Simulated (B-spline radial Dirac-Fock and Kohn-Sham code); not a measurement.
Electron momentum distribution of Th⁸²⁺: Compton profiles

System: the Th⁸²⁺ ion in the configuration 1s2 2s2 2p4.

These are calculated numbers from a radial B-spline solver; the model is the impulse approximation on configuration-average Dirac-Fock orbitals. pz is in atomic units of momentum; subshell profiles are per electron, for a selection of subshells; open shells are spread over both j values by their weights.

| pz | J total | J 1s1/2 | J 2s1/2 | J 2p3/2 |
| --- | --- | --- | --- | --- |
| 8.4 | 0.1152 | 0.00751 | 0.0217 | 0.0149 |
| 12 | 0.1050 | 0.00736 | 0.0175 | 0.0144 |
| 18 | 0.08479 | 0.00700 | 0.0106 | 0.0128 |
| 26 | 0.05872 | 0.00637 | 0.00429 | 0.00940 |
| 37 | 0.03383 | 0.00535 | 0.00114 | 0.00495 |
| 53 | 0.01658 | 0.00387 | 0.000679 | 0.00161 |
| 77 | 0.007165 | 0.00221 | 0.000552 | 0.000300 |
| 110 | 0.002809 | 0.000998 | 0.000260 | 4.22e-05 |

Question: What is the peak value J(0), and which subshell contributes most to it?

Answer: J(0) = 0.1261. The 2s1/2 subshell gives the largest part, 42 %.

Mean momentum ⟨p⟩ by subshell (a.u.): 1s1/2 107, 2s1/2 39.1, 2p1/2 50.5, 2p3/2 41.5.
